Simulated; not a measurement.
Geometry optimisation of NbCl2Me3 (C3H9Cl2Nb).

```yaml
crystal:
  periodic: [false, false, false]
  atoms:
    - {symbol: Nb, position_ang: [-0.000280, 0.001200, 0.007060]}
    - {symbol: Cl, position_ang: [0.015290, 0.014000, 2.231250]}
    - {symbol: Cl, position_ang: [-0.016270, -0.009720, -2.216720]}
    - {symbol: C, position_ang: [2.277170, 0.014690, -0.017390]}
    - {symbol: H, position_ang: [2.636810, -1.019770, -0.081010]}
    - {symbol: H, position_ang: [2.690740, 0.463430, 0.890220]}
    - {symbol: H, position_ang: [2.665640, 0.562760, -0.880810]}
    - {symbol: C, position_ang: [-1.153540, 1.965200, -0.006430]}
    - {symbol: H, position_ang: [-1.859120, 2.006500, -0.841690]}
    - {symbol: H, position_ang: [-0.444090, 2.794300, -0.119240]}
    - {symbol: H, position_ang: [-1.710030, 2.116870, 0.922690]}
    - {symbol: C, position_ang: [-1.123010, -1.980120, 0.025690]}
    - {symbol: H, position_ang: [-2.201240, -1.777460, 0.033150]}
    - {symbol: H, position_ang: [-0.882120, -2.571790, 0.913690]}
    - {symbol: H, position_ang: [-0.895960, -2.580070, -0.860450]}
basis:
  gaussian: {orbitals: def2-SVP}
hamiltonian: {xc: r2scan, dispersion: d4}
scf: {lower_state_search: "off"}
output: {orbitals: {seedname: orbitals}}
relax: {f_tol: 0.02, max_steps: 100}
```

```sh
$ dft run in.yaml --threads 2 --pin off --events-out ev --progress --plain --max-ram 32768MiB --backend cpu
```

Shortened log:

```
Functional definition: r2SCAN
mean field -29843.43372032 eV, -1096.7259606157 hartree, gradient 4.0e-6 eV, S^2 0.000000; 0 other end points of the search recorded, 0 dependent functions left out
relax step   1: F+E_penalty+E_count = -29843.53651880 eV  Δ(F+E_penalty+E_count) = +0.000e0 eV  max|allowed force component| = 1.776e0 eV/Å  Δτ_max = 0.0000 Å  (21 SCF iters, accepted)
mean field -29843.92049256 eV, -1096.7438491658 hartree, gradient 2.8e-6 eV, S^2 0.000000; 0 other end points of the search recorded, 0 dependent functions left out
relax step   2: F+E_penalty+E_count = -29844.02651539 eV  Δ(F+E_penalty+E_count) = -4.900e-1 eV  max|allowed force component| = 3.369e-1 eV/Å  Δτ_max = 0.1918 Å  (26 SCF iters, accepted)
mean field -29843.93491320 eV, -1096.7443791144 hartree, gradient 2.8e-6 eV, S^2 0.000000; 0 other end points of the search recorded, 0 dependent functions left out
relax step   3: F+E_penalty+E_count = -29844.04011149 eV  Δ(F+E_penalty+E_count) = -1.360e-2 eV  max|allowed force component| = 9.874e-2 eV/Å  Δτ_max = 0.0285 Å  (21 SCF iters, accepted)
mean field -29843.93562664 eV, -1096.7444053331 hartree, gradient 2.7e-6 eV, S^2 0.000000; 0 other end points of the search recorded, 0 dependent functions left out
relax step   4: F+E_penalty+E_count = -29844.04096817 eV  Δ(F+E_penalty+E_count) = -8.567e-4 eV  max|allowed force component| = 1.717e-2 eV/Å  Δτ_max = 0.0125 Å  (22 SCF iters, accepted)
Total energy: -29844.04099612 eV, -1096.7482775899 hartree
Atom 0 at     0.000912     0.000381     0.011159 Å, force    -0.009012     0.003563     0.001744 eV/Å
Atom 1 at     0.015125     0.011261     2.345807 Å, force    -0.000629    -0.003815     0.003952 eV/Å
Atom 2 at    -0.015796    -0.009717    -2.324546 Å, force     0.001012     0.003656     0.004612 eV/Å
Atom 3 at     2.144297     0.032052    -0.014795 Å, force    -0.001906     0.011781     0.001973 eV/Å
Atom 4 at     2.460474    -1.026266    -0.087808 Å, force     0.002722    -0.004806    -0.001430 eV/Å
Atom 5 at     2.558866     0.463007     0.909562 Å, force    -0.000923    -0.004484    -0.003278 eV/Å
Atom 6 at     2.532883     0.576868    -0.889405 Å, force    -0.002431    -0.003124    -0.001413 eV/Å
Atom 7 at    -1.100263     1.839894    -0.006008 Å, force    -0.007255    -0.006938     0.000778 eV/Å
Atom 8 at    -1.804382     1.881957    -0.851968 Å, force     0.004421    -0.000919    -0.001301 eV/Å
Atom 9 at    -0.347611     2.641554    -0.132795 Å, force     0.001782     0.004650    -0.001856 eV/Å
Atom 10 at    -1.640059     2.005122     0.939066 Å, force     0.005962     0.000440    -0.005215 eV/Å
Atom 11 at    -1.043628    -1.871776     0.023193 Å, force     0.017166    -0.008344     0.001100 eV/Å
Atom 12 at    -2.121022    -1.617865     0.030539 Å, force    -0.003994     0.003429     0.000391 eV/Å
Atom 13 at    -0.812889    -2.459425     0.925352 Å, force    -0.004266     0.001387    -0.001086 eV/Å
Atom 14 at    -0.826918    -2.467027    -0.877343 Å, force    -0.002649     0.003523     0.001029 eV/Å
Dipole moment:     0.000844    -0.000276     0.000948 e Å
Checks for a lower state left out: stability, starts, cluster_reference, orbital_swaps, neighbouring_geometries, increment
```

Hardware: 2 threads of AMD EPYC 7R13 on a shared host. Wall time 19 s.

In the def2 sets Nb takes a core potential; there is no spin–orbit coupling.
